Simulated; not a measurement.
The gradient vanishes at this geometry of BHN, reached from a start meant as BHN.

```xyz
3

B     -0.0439     0.0015    -0.0010
N      1.2580    -0.0499     0.0278
H     -1.2141     0.0484    -0.0268
```
Charge 0, spin multiplicity 2.

Task: Is this stationary point a minimum or a saddle point for frozen-core MP2/def2-TZVP, unrestricted? Give the evidence from the Hessian.

Result: Minimum. Vibrational wavenumbers (cm⁻¹): 659, 660, 1870, 2930. Another start of this set ends 24.0 kcal/mol lower at this level (the intended structure, SMILES [B]=N; C∞v). At this point <S²> of the reference = 0.78.
